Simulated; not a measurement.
Results of a calculation; reference values are marked as such.
Species: La IV. Configuration: [Kr] 4d10 5s1.75 5p6 5d0.25 (fractional occupations, a model configuration).

Code: a radial shooting solver on a logarithmic mesh with Libxc functionals. Model: scalar-relativistic Kohn-Sham, SCAN, spin-polarised, spherical densities, finite nucleus; open shells are filled with parallel spins first (spin-orbit coupling, left out, can overturn this in heavy ions); meta-GGA in the generalised Kohn-Sham scheme; Fermi nuclear charge, rms radius 4.855 fm.

Energy parts (hartree):
| part | energy |
|---|---|
| total | -8492.8103 |
| kinetic | 8983.3010 |
| electron-nucleus | -20502.8179 |
| Hartree | 3230.2614 |
| exchange-correlation | -203.5548 |

Orbitals (lengths in bohr, moments of r in powers of bohr; <r^-3> diverges for s and p1/2):
orbital  occ.  eigenvalue (hartree)  <r^-3>
1s up       1             -1427.245       -
1s down     1             -1427.244       -
2s up       1             -228.6837       -
2s down     1             -228.6825       -
2p up       3             -204.9091    7489
2p down     3             -204.9078    7489
3s up       1             -49.92138       -
3s down     1             -49.92057       -
3p up       3             -42.26898    1490
3p down     3             -42.26791    1490
3d up       5             -31.30321   203.7
3d down     5             -31.30180   203.7
4s up       1             -10.90208       -
4s down     1             -10.89958       -
4p up       3              -8.39777   314.9
4p down     3              -8.39538   314.8
4d up       5              -4.76874   35.48
4d down     5              -4.76543   35.49
5s up       1              -2.33697       -
5s down  0.75              -2.31856       -
5p up       3              -1.69355   48.82
5p down     3              -1.67562   48.77
5d up    0.25              -0.85589   3.831

The highest occupied level is 5d up at -23.290 eV. The electron density at the nucleus is 3.646e+05 e/bohr^3 (large components only). Spin moment in Bohr magnetons: 0.5.

Empty levels of this run are not shown, since the potential may be unsettled where no density lies.

The calculation behind this took 0.36 s (wall time) on one thread (processor not recorded).
